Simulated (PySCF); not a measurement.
Ga(OH)2(OMe) (CH5GaO3), SMILES C[O][Ga]([OH])[OH]. Atoms are numbered in the order given.

```xyz
10

Ga     0.1021     0.2976     0.1879
O      1.1769     1.7074     0.2224
H      1.7503     1.7587    -0.5498
O     -1.0449    -0.0048     1.5062
H     -1.0048     0.6622     2.1994
O      0.1722    -0.8231    -1.1796
C     -0.6307    -1.9657    -1.3020
H     -1.2252    -1.9154    -2.2316
H     -0.0002    -2.8709    -1.3608
H     -1.3347    -2.1024    -0.4613
```
Charge 0, spin multiplicity 1.

Geometry optimised at PBE0-D3(BJ)/def2-SVP. The structure was generated by enumeration; whether it is a known compound was not checked. The values are those of a single conformer.

These are r2SCAN/def2-TZVP run with PySCF values and carry that method's errors.

ESP charges are fitted to the potential on shells at 1.4 to 2.0 van der Waals radii. Atomic charges (e):

| atom | IAO | meta-Löwdin | Mulliken | Löwdin | ESP fit |
|---|---|---|---|---|---|
| Ga1 | 1.20 | 1.09 | 0.68 | 0.07 | 1.02 |
| O2 | -0.77 | (withheld) | -0.55 | -0.19 | -0.75 |
| H3 | 0.37 | (withheld) | 0.32 | 0.18 | 0.40 |
| O4 | -0.76 | (withheld) | -0.55 | -0.19 | -0.73 |
| H5 | 0.37 | (withheld) | 0.32 | 0.18 | 0.41 |
| O6 | -0.61 | (withheld) | -0.39 | 0.01 | -0.55 |
| C7 | -0.19 | -0.11 | -0.14 | -0.37 | 0.11 |
| H8 | 0.14 | 0.11 | 0.10 | 0.10 | 0.04 |
| H9 | 0.14 | 0.11 | 0.10 | 0.10 | 0.04 |
| H10 | 0.13 | 0.10 | 0.11 | 0.11 | 0.03 |

What belongs in the gaps? (The exact figures need the calculation; the answer reports its results.)


- O2, meta-Löwdin: -0.71
- H3, meta-Löwdin: 0.35
- O4, meta-Löwdin: -0.71
- H5, meta-Löwdin: 0.35
- O6, meta-Löwdin: -0.57
